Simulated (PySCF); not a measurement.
**Substituent chemical shifts**

Parent skeleton `[CH2:1]=[CH:2][SiH:3]1[O:4][CH2:5][CH2:6][S:7]1`; one hydrogen on atom 1 is replaced by X. Hydrogens on one atom are averaged.

Theoretical values (PySCF 2.14.0 with density-fitted response routines): GFN2-xTB structure, shieldings: GIAO PBE0/pcSseg-1. No relativistic terms, in vacuum, a single conformation.

Shifts are taken against calculated references (same method and geometry level): TMS for ¹³C (σref 186.93) and ²⁹Si (σref 349.16) and ¹H (σref 31.72); H2O for ¹⁷O (σref 336.08); CS2 for ³³S (σref 503.73).

Problem. Give δ (ppm) for X = vinyl, OCHO, CH3, cPr, CHO, OC2H5, OCH3, propynyl, SSiH3.

Solution. 
| X | SMILES | C1 | C2 | Si3 | O4 | C5 | C6 | S7 | H(C1) | H(C2) |
| --- | --- | --- | --- | --- | --- | --- | --- | --- | --- | --- |
| vinyl | C=C/C=C/[Si@H]1OCCS1 | 157.4 | 137.7 | 11.5 | 53.7 | 70.3 | 37.1 | -144.2 | 6.80 | 6.02 |
| OCHO | O=CO/C=C/[Si@@H]1OCCS1 | 153.1 | 110.1 | 10.8 | 44.6 | 70.4 | 38.4 | -141.9 | 8.14 | 5.39 |
| CH3 | C/C=C/[Si@@H]1OCCS1 | 158.4 | 131.2 | 11.2 | 51.5 | 70.3 | 37.0 | -163.1 | 6.50 | 6.15 |
| cPr | C(=C\[Si@H]1OCCS1)/C1CC1 | 167.3 | 129.3 | 11.2 | 50.9 | 70.3 | 37.7 | -152.3 | 5.72 | 6.10 |
| CHO | O=C/C=C/[Si@H]1OCCS1 | 152.3 | 157.0 | 8.0 | 45.4 | 70.9 | 36.3 | -151.2 | 6.69 | 6.72 |
| OC2H5 | CCO/C=C/[Si@@H]1OCCS1 | 166.3 | 90.5 | 11.4 | 40.4 | 70.1 | 37.6 | -137.1 | 7.01 | 4.11 |
| OCH3 | CO/C=C/[Si@@H]1OCCS1 | 168.0 | 92.0 | 9.9 | 43.4 | 70.5 | 36.2 | -138.3 | 6.88 | 4.02 |
| propynyl | CC#C/C=C\[Si@H]1OCCS1 | 138.9 | 145.6 | 5.8 | 50.7 | 70.2 | 36.7 | -142.3 | 6.60 | 6.22 |
| SSiH3 | [SiH3]S/C=C\[Si@@H]1OCCS1 | 153.0 | 132.6 | 3.9 | 49.2 | 69.8 | 36.7 | -146.0 | 6.70 | 6.08 |

Problem. Which position responds most, and to which substituents?

Solution. C2: from 90.5 ppm with OC2H5 to 157.0 ppm with CHO.

Experimental scales use liquid or dissolved standards, which lie at an offset from isolated H2O (liquid H2O: subtract about 36 ppm).

Time and hardware: 9 timed runs behind this (PBE0/pcSseg-1 NMR shielding; inputs of 17 to 22 atoms) took 77 s to 2.1 min of wall time each (median 94 s), on one thread of AMD EPYC or Arm Neoverse N1. The hosts were shared, so the times are rough.
